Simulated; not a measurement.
All-electron atom: U XLIX in [Kr] 4d8. Method: scalar-relativistic Kohn-Sham, BLYP, spin-polarised, spherical densities, finite nucleus; open shells are filled with parallel spins first (spin-orbit coupling, left out, can overturn this in heavy ions); Fermi nuclear charge, rms radius 5.8571 fm; computed with a radial shooting solver on a logarithmic mesh with Libxc functionals.

Unscreened Slater integrals over Kohn-Sham orbitals (cm^-1). They are taken over the spin-up orbitals.

integral    value
F0(4d,4d)  625410
F2(4d,4d)  318130
F4(4d,4d)  216840
F0(4d,4p)  623780
F2(4d,4p)  318720
G1(4d,4p)  395740
G3(4d,4p)  253810
F0(4d,4s)  639340
G2(4d,4s)  318450
F0(4p,4p)  624050
F2(4p,4p)  324100
F0(4p,4s)  639140
G1(4p,4s)  427920
F0(4s,4s)  656150

Derived for the open shells (J is the average intra-shell exchange parameter used in DFT+U). 4d: Racah B = F2/49 - 5 F4/441 = 4034 cm^-1, C = 35 F4/441 = 17210 cm^-1, C/B = 4.27, F4/F2 = 0.682, J = (F2 + F4)/14 = 38210 cm^-1.

The run behind this needed 0.21 s on one thread (processor not recorded).
